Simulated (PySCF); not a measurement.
(MgSe)5 ring: computed shieldings and shifts

(MgSe)5 ring, Mg5Se5, point group C1.

Bonds: Mg1-Se2 2.409 Å, Mg1-Se10 2.408 Å, Se2-Mg3 2.399 Å, Mg3-Se4 2.401 Å, Se4-Mg5 2.397 Å, Mg5-Se6 2.403 Å, Se6-Mg7 2.402 Å, Mg7-Se8 2.399 Å, Se8-Mg9 2.408 Å, Mg9-Se10 2.406 Å.

GIAO calculations in PySCF 2.14.0 with density-fitted response routines on the PBE0-D3(BJ)/def2-SVP structure: isolated species, non-relativistic, equivalent atoms averaged; basis pcSseg-1.

Question: Give the isotropic shieldings (ppm) with KT2, PBE0.

Answer: 
```csv
atoms,environment,KT2,PBE0
Se2/Se4/Se6/Se8/Se10,selenium bonded to 2 Mg,2568,2674
Mg1/Mg3/Mg5/Mg7/Mg9,Mg bonded to 2 Se,438,437
HOMO–LUMO gap (eV),–,2.45,4.09
```

Question: And the chemical shifts, against references computed in the same way?

Answer: 
| atoms | nucleus, reference | KT2 | PBE0 |
| --- | --- | --- | --- |
| Se2/Se4/Se6/Se8/Se10 | ⁷⁷Se, Me2Se | -847 | -905 |

Question: Which part of the shielding of Se2/Se4/Se6/Se8/Se10 depends on the functional?

Answer: Diamagnetic: KT2 3005, PBE0 3002 ppm; paramagnetic: KT2 -437, PBE0 -327 ppm. The diamagnetic part, set mainly by inner electrons, hardly moves; the paramagnetic part goes with low-lying magnetically allowed excitations and carries the spread.

Relativistic effects, spin–orbit coupling among them, are left out; they matter for Se and for the light atoms bonded to it. The averaged Se atoms aren't alike in the static structure (σ from 2562 to 2578 ppm); the average presumes fast exchange among these sites.

Wall times with 10 atoms in the input: KT2/pcSseg-1 NMR shielding, 80 s; PBE0/pcSseg-1 NMR shielding, 2.3 min. They ran on one thread of AMD EPYC 9B14. The times give a sense of scale, and aren't a controlled comparison. The hosts were shared, so the times are rough.
